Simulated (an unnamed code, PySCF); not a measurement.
CH5Si (SMILES [CH2-][SiH3]), charge -1, singlet, at a GFN2-xTB geometry, with bond 7-2 at 1.8 times its length. Base run: CASSCF(6,6)/def2-SVP (PySCF).

Input for PySCF:
```python
from pyscf import gto, scf, mcscf
import numpy

mol = gto.Mole()
mol.atom = '''
    C    -0.019887   -0.099482   -1.266570
    Si    0.007913    0.007551    0.530102
    H    -0.911262    0.348468   -1.736809
    H     0.867750    0.327051   -1.763060
    H     0.036558    1.229113    1.474732
    H    -1.189434   -0.692313    1.119231
    H     2.162540   -1.304088    1.526939
'''
mol.basis = 'def2-svp'
mol.charge = -1
mol.spin = 0
mol.verbose = 4
mol.build()

mf = scf.RHF(mol)
mf.kernel()
mc = mcscf.CASSCF(mf, 6, 6)
mc.fix_spin_(ss=0.0)
mc.kernel()
occ = numpy.linalg.eigvalsh(mc.fcisolver.make_rdm1(mc.ci, mc.ncas, mc.nelecas))[::-1]
ss = mc.fcisolver.spin_square(mc.ci, mc.ncas, mc.nelecas)[0]
print('natural occupations', occ.round(4), ' <S^2>', round(ss, 4))
```

Programs used: unnamed code, PySCF; a row that names a program was run with it.

Variants of this job, named by their change:

```
change                                                ΔE vs base (mEh)            natural occupations  <S^2> of the state
----------------------------------------------------  ----------------  -----------------------------  ------------------
base                                                             0.000  1.98 1.96 1.86 0.15 0.03 0.02                0.00
code = unnamed                                                    0.001                              -                   -
active space = 2 electrons, 4 orbitals                               ?                              ?                0.00
solver = newton                                                  0.000  1.98 1.96 1.86 0.15 0.03 0.02                0.00
state_average = 2 states                                        13.680                              -                   -
active space = 2 electrons, 2 orbitals                               ?                              ?                0.00
start = MP2 natural orbitals                                     0.000  1.98 1.96 1.86 0.15 0.03 0.02                0.00
code = unnamed; correction = SC-NEVPT2, all electrons            -213.4                              -                   -
fix_spin_ = off                                                  0.000  1.98 1.96 1.86 0.15 0.03 0.02                0.00
orbitals = fixed (CASCI); correction = SC-NEVPT2                -213.2  2.00 2.00 1.92 0.08 0.00 0.00                0.00
active space = 4 electrons, 4 orbitals                               ?                              ?                0.00
```

Question: Fill in the missing entries.

Answer: 
- active space = 2 electrons, 4 orbitals, ΔE vs base (mEh): 50.559
- active space = 2 electrons, 4 orbitals, natural occupations: 1.96 0.03 0.00 0.00
- active space = 2 electrons, 2 orbitals, ΔE vs base (mEh): 55.935
- active space = 2 electrons, 2 orbitals, natural occupations: 1.96 0.04
- active space = 4 electrons, 4 orbitals, ΔE vs base (mEh): 23.805
- active space = 4 electrons, 4 orbitals, natural occupations: 1.97 1.85 0.15 0.03

Active orbitals are taken around the Fermi level unless the row says otherwise; CASSCF can end in different local minima, and two programs can end on different orbitals. State-averaged rows give the lowest state.
